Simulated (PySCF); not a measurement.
Isomers of C3H9NSi.

All values: wB97X-D/def2-SVPD (PySCF) at GFN2-xTB geometries, gas phase, one conformer each. Core orbitals are frozen in the response; Δα² is half the sum of the squared differences of the principal polarisabilities.

Question: Rank by HOMO–LUMO gap, highest first.
A. `[CH2:1]=[CH:2][CH2:3][SiH2:4][NH2:5]` with C1–C2–C3–Si4 103°, C2–C3–Si4–N5 62°, C3–Si4–N5–H 176° and -46°
B. `[CH2:1]=[C:2]([CH3:3])[SiH2:4][NH2:5]` with C1–C2–Si4–N5 82°, C2–Si4–N5–H -43° and 179°
C. `[NH2:1][SiH:2]1[CH2:3][CH2:4][CH2:5]1` with H–N1–Si2–C3 177° and -43°, N1–Si2–C3–C4 130°, Si2–C3–C4–C5 -11°, C3–C4–C5–Si2 11°, N1–Si2–C5–C4 -120°
D. `[CH2:1]=[CH:2][CH2:3][NH:4][SiH3:5]` with C1–C2–C3–N4 -127°, C2–C3–N4–Si5 -150°
E. `[CH3:1][CH2:2]/[CH:3]=[N:4]\[SiH3:5]` with C1–C2–C3–N4 126°
F. `[CH3:1]/[CH:2]=[N:3]/[SiH2:4][CH3:5]` with C2–N3–Si4–C5 124°

Answer: C (11.01 eV), B (10.77 eV), A (10.64 eV), D (10.50 eV), F (10.06 eV), E (9.90 eV).

Question: Rank by mean static polarisability, lowest first.
A. `[CH3:1]/[CH:2]=[N:3]\[SiH2:4][CH3:5]` with C2–N3–Si4–C5 115°
B. `[NH2:1][SiH:2]1[CH2:3][CH2:4][CH2:5]1` with H–N1–Si2–C3 177° and -43°, N1–Si2–C3–C4 130°, Si2–C3–C4–C5 -11°, C3–C4–C5–Si2 11°, N1–Si2–C5–C4 -120°
C. `[CH3:1][NH:2][SiH:3]1[CH2:4][CH2:5]1` with C1–N2–Si3–C4 95°

Answer: B (10.02 Å³), C (10.49 Å³), A (10.75 Å³).

Question: Rank by polarisability anisotropy Δα, highest first.
A. `C(C)(C)=N[SiH3]`
B. `[CH3:1][NH:2][SiH:3]1[CH2:4][CH2:5]1` with C1–N2–Si3–C4 95°
C. `[NH2:1][SiH:2]1[CH2:3][CH2:4][CH2:5]1` with H–N1–Si2–C3 177° and -43°, N1–Si2–C3–C4 130°, Si2–C3–C4–C5 -11°, C3–C4–C5–Si2 11°, N1–Si2–C5–C4 -120°
D. `[CH2:1]=[CH:2][CH2:3][NH:4][SiH3:5]` with C1–C2–C3–N4 -127°, C2–C3–N4–Si5 -150°
E. `[CH3:1]/[CH:2]=[N:3]\[SiH2:4][CH3:5]` with C2–N3–Si4–C5 115°
F. `[CH2:1]=[N:2][SiH2:3][CH2:4][CH3:5]` with C1–N2–Si3–C4 120°, N2–Si3–C4–C5 61°

Answer: D (4.86 Å³), A (4.58 Å³), E (4.11 Å³), F (3.44 Å³), B (3.21 Å³), C (2.19 Å³).

All values together:

| SMILES | μ (D) | HOMO (eV) | LUMO (eV) | α (Å³) | Δα (Å³) |
| --- | --- | --- | --- | --- | --- |
| C=N[SiH2]CC | 1.23 | -8.80 | 1.06 | 10.64 | 3.44 |
| CN[SiH]1CC1 | 1.40 | -8.32 | 2.14 | 10.49 | 3.21 |
| C=C[SiH2]NC | 0.99 | -8.60 | 1.43 | 10.58 | 3.40 |
| C=C(C)[SiH2]N | 0.75 | -9.20 | 1.57 | 10.57 | 2.46 |
| C=CC[SiH2]N | 0.84 | -8.88 | 1.76 | 10.71 | 3.64 |
| CC/C=N\[SiH3] | 2.25 | -8.61 | 1.29 | 10.75 | 4.51 |
| CC(C)=N[SiH3] | 2.29 | -8.52 | 1.50 | 10.83 | 4.58 |
| C/C=N\[SiH2]C | 1.92 | -8.59 | 1.38 | 10.75 | 4.11 |
| N[SiH]1CCC1 | 1.18 | -8.86 | 2.15 | 10.02 | 2.19 |
| C=CCN[SiH3] | 0.79 | -8.71 | 1.79 | 10.87 | 4.86 |
| C/C=N/[SiH2]C | 1.51 | -8.67 | 1.39 | 10.93 | 4.57 |

Conformers: `[CH2:1]=[N:2][SiH2:3][CH2:4][CH3:5]` with C1–N2–Si3–C4 120°, N2–Si3–C4–C5 61°; `[CH3:1][NH:2][SiH:3]1[CH2:4][CH2:5]1` with C1–N2–Si3–C4 95°; `[CH2:1]=[CH:2][SiH2:3][NH:4][CH3:5]` with C1–C2–Si3–N4 -18°, C2–Si3–N4–C5 178°; `[CH2:1]=[C:2]([CH3:3])[SiH2:4][NH2:5]` with C1–C2–Si4–N5 82°, C2–Si4–N5–H -43° and 179°; `[CH2:1]=[CH:2][CH2:3][SiH2:4][NH2:5]` with C1–C2–C3–Si4 103°, C2–C3–Si4–N5 62°, C3–Si4–N5–H 176° and -46°; `[CH3:1][CH2:2]/[CH:3]=[N:4]\[SiH3:5]` with C1–C2–C3–N4 126°; `[CH3:1]/[CH:2]=[N:3]\[SiH2:4][CH3:5]` with C2–N3–Si4–C5 115°; `[NH2:1][SiH:2]1[CH2:3][CH2:4][CH2:5]1` with H–N1–Si2–C3 177° and -43°, N1–Si2–C3–C4 130°, Si2–C3–C4–C5 -11°, C3–C4–C5–Si2 11°, N1–Si2–C5–C4 -120°; `[CH2:1]=[CH:2][CH2:3][NH:4][SiH3:5]` with C1–C2–C3–N4 -127°, C2–C3–N4–Si5 -150°; `[CH3:1]/[CH:2]=[N:3]/[SiH2:4][CH3:5]` with C2–N3–Si4–C5 124°.

Cost: 11 timed runs behind this (TDDFT wB97X-D/def2-SVPD; inputs of 14 atoms) took 22 to 77 s of wall time each (median 43 s), on one thread of various Arm Neoverse and Intel Xeon processors (where recorded). Some hosts were shared, so the times are rough.
